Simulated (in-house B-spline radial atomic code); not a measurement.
Orbital energies and mean radii along the 35-electron series, configuration [Ar] 3d10 4s2 4p5. The effective charge is n√(-2ε), a non-relativistic measure. Computed with a B-spline radial code for spherical atoms: Dirac-Hartree-Fock, average of the configuration, finite nuclei.

For ions that NIST doesn't list, the configuration is carried over from the isoelectronic series.

| ion | Z | energy of 3d3/2 (Eh) | mean radius of 3d3/2 (bohr) | energy of 4p1/2 (Eh) | mean radius of 4p1/2 (bohr) | energy of 4s1/2 (Eh) | mean radius of 4s1/2 (bohr) | effective charge of 3d3/2 |
| --- | --- | --- | --- | --- | --- | --- | --- | --- |
| Db70+ | 105 | -365.31 | 0.11085 | -221.01 | 0.23044 | -228.73 | 0.23608 | 81.09 |
| Sg71+ | 106 | -374.82 | 0.10947 | -227.62 | 0.22679 | -235.46 | 0.23245 | 82.139 |
| Bh72+ | 107 | -384.47 | 0.10812 | -234.38 | 0.22319 | -242.35 | 0.2289 | 83.189 |
| Hs73+ | 108 | ? | ? | ? | ? | ? | ? | ? |
| Mt74+ | 109 | -404.15 | 0.10551 | -248.34 | 0.21619 | -256.55 | 0.22197 | 85.292 |
| Ds75+ | 110 | ? | ? | ? | ? | ? | ? | ? |
| Rg76+ | 111 | -424.36 | 0.103 | -262.93 | 0.20941 | -271.37 | 0.21527 | 87.398 |
| Cn77+ | 112 | ? | ? | ? | ? | ? | ? | ? |
| Fl79+ | 114 | -455.67 | 0.099423 | -286.1 | 0.19961 | -294.83 | 0.20561 | 90.565 |
| Mc80+ | 115 | -466.37 | 0.098275 | -294.19 | 0.19643 | -303 | 0.20249 | 91.623 |
| Lv81+ | 116 | -477.21 | 0.09715 | -302.47 | 0.19329 | -311.36 | 0.19941 | 92.681 |
| Ts82+ | 117 | -488.18 | 0.096045 | -310.95 | 0.1902 | -319.9 | 0.19637 | 93.741 |
| Og83+ | 118 | -499.29 | 0.094961 | -319.65 | 0.18714 | -328.64 | 0.19338 | 94.801 |

Q: Fill in the row of Hs73+.

A: energy of 3d3/2 (Eh): -394.24; mean radius of 3d3/2 (bohr): 0.1068; energy of 4p1/2 (Eh): -241.28; mean radius of 4p1/2 (bohr): 0.21966; energy of 4s1/2 (Eh): -249.38; mean radius of 4s1/2 (bohr): 0.2254; effective charge of 3d3/2: 84.24.

Q: Fill in the row of Ds75+.

A: energy of 3d3/2 (Eh): -414.19; mean radius of 3d3/2 (bohr): 0.10424; energy of 4p1/2 (Eh): -255.55; mean radius of 4p1/2 (bohr): 0.21277; energy of 4s1/2 (Eh): -263.88; mean radius of 4s1/2 (bohr): 0.2186; effective charge of 3d3/2: 86.345.

Q: Fill in the row of Cn77+.

A: energy of 3d3/2 (Eh): -434.66; mean radius of 3d3/2 (bohr): 0.10179; energy of 4p1/2 (Eh): -270.47; mean radius of 4p1/2 (bohr): 0.20609; energy of 4s1/2 (Eh): -279.02; mean radius of 4s1/2 (bohr): 0.212; effective charge of 3d3/2: 88.453.

Q: How does the screening of 3d3/2 change?

A: Z less the effective charge goes from 23.91 at Z = 105 to 23.20 at Z = 118.

Time and hardware: 13 timed runs behind this needed 0.43 to 0.73 s of wall time each (median 0.56 s), on one thread (processor not recorded).
